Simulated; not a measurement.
Reactions of `[CH3][AlH][CH3]`.

Isolated molecules relaxed with PBE0-D4/def2-TZVP; ΔE leaves out vibrations. CBS: MP2 limit from def2 TZ/QZ plus the TZ coupled-cluster correction, frozen cores. This one scheme is used for every species. Triplets are unrestricted, without spin–orbit coupling. Elements past krypton have def2 core potentials. For In, Se outer-core shells are correlated without core-valence functions, which leaves a few kJ/mol of doubt a bond. Scalar relativity is left out up to krypton. Each species was taken in one conformer, which may not be the lowest. Close contacts that the SMILES don't draw, and that count in the energies: H···Al 1.94 Å in `B[Se][AlH][CH3]`.

(1) Order these by ΔE at CCSD(T)/CBS, lowest first. (An estimate is asked.)
A. `[CH3][AlH][CH3]` + `B[SeH]` → `B[Se][AlH][CH3]` + CH₄
B. `[CH3][AlH][CH3]` + H₂ → `[CH3][AlH2]` + CH₄
C. `[CH3][AlH][CH3]` + `[NH2][AlH2]` → `[CH3][AlH][NH][AlH2]` + CH₄
D. `[CH3][AlH][CH3]` → `[CH3][AlH2]` + `[CH2]` (triplet)
E. `[CH3][AlH][CH3]` + `C[O][In]([OH])[SH]` → `C[O][In]([SH])[O]C` + `[CH3][AlH2]`
F. `[CH3][AlH][CH3]` + `C[SiH2]O` → `[CH3][AlH][O][SiH2]C` + CH₄

Largest T1 diagnostic: 0.016, for `C[O][In]([OH])[SH]`.

Results:

(1) F (-1.82 eV), A (-1.44 eV), C (-1.13 eV), B (-0.24 eV), E (+1.12 eV), D (+4.97 eV).

Wall times of runs on species here: PBE0-D4/def2-TZVP vibrational analysis (10 runs), 0.15 s to 3.6 min each. They ran on 2 threads of AMD EPYC 7R13 or Arm Neoverse V1 (where recorded), plus one NVIDIA H100 GPU for one of the runs. Some shared hosts and GPUs; development build.
